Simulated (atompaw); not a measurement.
# Pseudopotential generation for thorium (Th): PAW (atompaw), PBE, scalar-relativistic.

- Element: Th
- Generator: atompaw 4.2.0.5
- Type: PAW
- Functional: PBE
- Relativity: scalar-relativistic
- Frozen core: [Xe] 4f14 5d10
- Valence charge: 12
- Reference configuration: 5f0 6s2 6p6 6d2 7s0.5 7p0 (charge +1.5)
- Partial waves: 6s (bound): rc 2.45 bohr; 7s (bound): rc 3.00 bohr; 6p (bound): rc 3.00 bohr; 7p (bound, empty): rc 3.00 bohr; 6d (bound): rc 3.00 bohr; 6d channel at 0.8 Ry: rc 3.00 bohr; 5f (bound, empty): rc 3.00 bohr; 5f channel at -0.45 Ry: rc 2.15 bohr
- Local potential: ultrasoft scheme with l = 4 at 0 Ry, radius 2.50 bohr
- Core correction: smooth core density matched at 1.85 bohr
- Augmentation charge: sinc compensation charge, radius 2.55 bohr; PAW radius 3.00 bohr; waves and projectors: custom rrkj vanderbiltortho

All-electron outer shells of the reference configuration (PBE, scalar-relativistic, ld1.x):

```tsv
shell	level (eV)	outermost node (bohr)	outermost maximum (bohr)
5p	-199.98	0.42	0.73
5d	-100.30	0.44	0.83
6s	-55.25	0.81	1.42
6p	-32.65	0.92	1.67
5f	-13.11	0.46	1.15
7s	-12.17	1.81	3.32
6d	-11.70	1.12	2.34
7p	-7.82	2.22	4.26
```

Question: Estimate the cutoffs (Ry, on a coarse ladder) from which the occupation-weighted sum of valence levels, in a spherical-Bessel basis at the reference potential, stays within 10 and 1 mRy of its value at 400 Ry.

Answer: 10 Ry and 18 Ry.

Question: What does a ghost test show?

Answer: No extra level below or beside the all-electron valence levels (s, p, d, f tested). The logarithmic derivative shows an extra or strongly shifted pseudo pole above the reference energy (s near 0.65 Ry).

Question: Is the overlap operator S = 1 + Σ q|β⟩⟨β| positive definite (Bessel basis up to 400 Ry)?

Answer: Barely: its lowest eigenvalue is 0.025 (p channel).

Cost: the atompaw run behind this needed 11 s of wall time on one thread (processor not recorded).
